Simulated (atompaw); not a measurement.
Building the PAW (atompaw) potential for cobalt (PBE, scalar-relativistic).

```json
{
 "Element": "Co",
 "Generator": "atompaw 4.2.0.5",
 "Type": "PAW",
 "Functional": "PBE",
 "Relativity": "scalar-relativistic",
 "Frozen core": "[Ar]",
 "Valence charge": "9",
 "Reference configuration": "3d7 4s1.75 4p0 (charge +0.25)",
 "Partial waves": "4s (bound); 4s channel at -0.15 Ry; 4p (bound, empty); 4p channel at 1.8 Ry; 3d (bound); 3d channel at 0.3 Ry",
 "Local potential": "troulliermartins scheme with l = 3 at 0 Ry, radius 2.20 bohr",
 "Core correction": "smooth core density matched at 2.25 bohr",
 "Augmentation charge": "besselshape compensation charge, radius 2.10 bohr; PAW radius 2.70 bohr; waves and projectors: bloechl"
}
```

All-electron outer shells of the reference configuration (PBE, scalar-relativistic, ld1.x):

```json
{"shell": "3s", "level (eV)": "-104.45", "outermost node (bohr)": "0.31", "outermost maximum (bohr)": "0.66"}
{"shell": "3p", "level (eV)": "-67.69", "outermost node (bohr)": "0.28", "outermost maximum (bohr)": "0.68"}
{"shell": "3d", "level (eV)": "-10.25", "outermost node (bohr)": "–", "outermost maximum (bohr)": "0.66"}
{"shell": "4s", "level (eV)": "-7.19", "outermost node (bohr)": "0.96", "outermost maximum (bohr)": "2.29"}
{"shell": "4p", "level (eV)": "-2.69", "outermost node (bohr)": "1.05", "outermost maximum (bohr)": "3.09"}
```

Is a potential produced?

No. atompaw 4.2.0.5 stopped with "atompaw: terminating projector 1000": the iteration for the Blöchl projector did not settle.

Timing: the atompaw run behind this lasted 2 s of wall time on one thread (processor not recorded).
